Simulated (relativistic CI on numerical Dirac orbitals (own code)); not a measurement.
What each ingredient does to the levels of Lr6+

Base calculation: Dirac-Coulomb-Breit CI, separate exchange-only KLI orbitals for each configuration, a model potential for QED, unscaled Slater integrals.

Configuration list (outside the closed core [Xe] 4f14 5d10): 5f¹¹6s²6p⁶, 5f¹³6s²6p⁴, 5f¹²6s²6p⁵, 5f¹¹6s²6p⁵6d, 5f¹⁰6s²6p⁶6d, 5f¹⁰6s²6p⁶7s, 5f¹²6s²6p⁴6d, 5f¹¹6s²6p⁵6f, 5f¹⁰6s²6p⁶7p, 5f¹¹6s6p⁶6d, 5f¹³6p⁶, 5f¹³6s6p⁵, 5f¹²6s6p⁶, 5f¹²6s6p⁵7s, 5f⁹6s²6p⁶7s². Levels of other configurations are missing.

Variants: (1) valence Slater integrals scaled by 0.9; (2) configuration mixing switched off; (3) only the first 3 configurations. Shifts of the energy above 5f¹¹6s²6p⁶ ⁴I°15/2, in cm⁻¹, for the lowest level and the first level of each name with at least 55 % of one term (blank where a level changes its place among those of its configuration and J or its character, or is not in the variant):

```csv
Level,Base,Δ(1),Δ(2),Δ(3)
5f¹¹6s²6p⁶ ⁴I°15/2,0.0,0.0,0.0,0.0
5f¹¹6s²6p⁶ ⁴I°13/2,19081.0,+137.6,-36.0,-12.3
5f¹¹6s²6p⁶ ⁴F°7/2,33344.0,-1557.8,+988.5,+380.3
5f¹¹6s²6p⁶ ²K°15/2,38894.8,-1994.6,+536.8,+266.9
5f¹¹6s²6p⁶ ⁴G°9/2,40165.5,-1772.5,+1246.1,+477.9
5f¹¹6s²6p⁶ ²P°1/2,44358.0,-2102.2,+4045.3,+412.5
5f¹¹6s²6p⁶ ²I°11/2,52164.6,-3056.5,+2454.3,+573.6
5f¹¹6s²6p⁶ ⁴D°7/2,52437.4,-3015.2,+1886.5,+814.4
5f¹¹6s²6p⁶ ²L°17/2,55444.1,-3554.0,+465.8,+589.7
5f¹¹6s²6p⁶ ²L°15/2,74155.7,-3315.0,+568.1,+575.9
5f¹¹6s²6p⁶ ⁴D°1/2,74811.8,-3150.4,+2480.4,+880.5
5f¹²6s²6p⁵ ⁴I°15/2,74916.5,-421.3,+989.8,+1234.2
5f¹²6s²6p⁵ ⁴H°13/2,75067.7,-390.3,+1215.1,+1535.5
5f¹²6s²6p⁵ ⁴G°11/2,78742.3,-887.5,+271.4,+1514.5
5f¹¹6s²6p⁶ ²F°5/2,94680.1,-5418.8,+3489.4,+1310.9
5f¹²6s²6p⁵ ⁴I°13/2,100788.2,-1244.7,+1039.1,+1418.3
```

At this charge configurations can still be misplaced by up to about 7 % of their energy. Terms inside the open d or f shell come out 10 to 20 % too wide with unscaled integrals. Levels and lines within the n = 5 or 6 shells can be off by up to 10 % or somewhat more, and those that change n by about 2 %, since core polarisation is missing. Levels that differ in their count of f electrons can be misplaced by several ten thousand cm⁻¹, since the correlation energy of f electrons is missing or only estimated; rates across such gaps can be off by orders of magnitude.

Ionisation energy from the two ground configurations alone: base 98.54 eV; valence Slater integrals scaled by 0.9 98.7 eV. The NIST ASD value (theoretical) is 96 eV. The gap of more than 2 % comes from missing correlation, or from a tabulated value that is itself an estimate.

LS names give the leading component of a level, which can be under half, so a name can repeat, a term be missing and a line seem to break the LS rules.

Time and hardware: 4 timed runs behind this took 0.93 to 16 s of wall time each, on one thread (processor not recorded).
